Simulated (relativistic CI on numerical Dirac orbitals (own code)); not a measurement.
**One change at a time: No19+**

Base calculation: Dirac-Coulomb-Breit CI, separate exchange-only KLI orbitals for each configuration, QED by a radiative potential, unscaled Slater integrals.

Configurations in the expansion (outside the closed core [Xe] 4f14): 5d¹⁰5f³6s², 5d¹⁰5f⁴6s, 5d¹⁰5f²6s²6p, 5d¹⁰5f³6s6p, 5d¹⁰5f²6s6p², 5d¹⁰5f³6s6d, 5d¹⁰5f²6s²5g, 5d⁹5f⁴6s², 5d¹⁰5f6s²6p6d, 5d¹⁰5f²6s²6d, 5d¹⁰5f³6s6f, 5d¹⁰5f⁴6d, 5d¹⁰5f6s²5g6p, 5d¹⁰5f²6s²7s, 5d¹⁰5f²6s²6f, 5d¹⁰5f³6s7s, 5d¹⁰5f²6s²7p, 5d¹⁰5f6s²6p6g, 5d¹⁰5f6s²6d6f, 5d¹⁰5f²6s²8s, 5d¹⁰5f²6s²7f, 5d¹⁰5f²6s²9s, 5d¹⁰5f6s²6p², 5d¹⁰6s²6p³, 5d¹⁰5f6s6p³, 5d¹⁰5f6s6p²6d, 5d¹⁰6s²5g6p², 5d¹⁰5f6s²6d², 5d¹⁰6s²6p6d², 5d¹⁰5f6s6p6d², 5d¹⁰5f6s6d³, 5d¹⁰6s²5g6d². Double excitations out of closed p, d and f shells are left out; levels of such configurations are missing from the list, as are those of other unlisted configurations, and high levels can miss mixing partners.

Variants: (1) valence Slater integrals scaled by 0.9; (2) one mean potential for all configurations; (3) only the first 3 configurations. Shifts of the energy above 5d¹⁰5f³6s² ⁴I°9/2, in cm⁻¹, for the lowest level and the first level of each name with at least 55 % of one term (blank where a level changes its place among those of its configuration and J or its character, or is not in the variant):

```
             Level      Base     Δ(1)     Δ(2)     Δ(3)
 5d¹⁰5f³6s² ⁴I°9/2       0.0      0.0      0.0      0.0
5d¹⁰5f³6s² ⁴I°11/2   23443.8   +336.3    -16.2     -6.7
5d¹⁰5f³6s² ⁴I°13/2   39226.5   -416.6    -21.3    +44.9
 5d¹⁰5f³6s² ⁴F°5/2   43348.6  -1603.2     -2.3   +480.2
 5d¹⁰5f³6s² ⁴G°7/2   53093.7  -2255.5     -2.7   +806.4
5d¹⁰5f³6s² ²K°13/2   61075.4  -1422.8    -21.6   +103.2
 5d¹⁰5f³6s² ⁴G°9/2   70511.6  -2073.5    -21.5   +457.6
 5d¹⁰5f³6s² ⁴D°7/2   89313.1  -4248.3    +23.8  +1557.1
5d¹⁰5f³6s² ²I°13/2   90685.6  -3459.8     -7.2   +381.5
5d¹⁰5f³6s² ²L°17/2   95619.0  -4071.5    -41.5   +509.7
 5d¹⁰5f³6s² ²F°7/2  116463.3  -6341.3    +39.8  +1141.9
   5d¹⁰5f⁴6s ⁶I7/2  159857.8  +2738.1  +2552.8   +144.6
```

At this charge transitions that keep the count of f electrons are usually good to a few per cent. Terms inside the open d or f shell come out 10 to 20 % too wide with unscaled integrals. Levels that differ in their count of f electrons can be misplaced by several ten thousand cm⁻¹, since the correlation energy of f electrons is missing or only estimated; rates across such gaps can be off by orders of magnitude.

Ionisation energy from one configuration of each of the two ions, the ground ones as tabulated or assumed: base 402.578 eV; valence Slater integrals scaled by 0.9 402.35 eV. The NIST ASD value (theoretical) is 422 ± 21 eV.

LS names give the leading component of a level, which can be under half, so a name can repeat, a term be missing and a line seem to break the LS rules.

Run times: 4 timed runs behind this needed 0.52 to 11 s of wall time each, on one thread of Intel Xeon Platinum 8488C (Sapphire Rapids). The hosts were shared, so the times are rough.
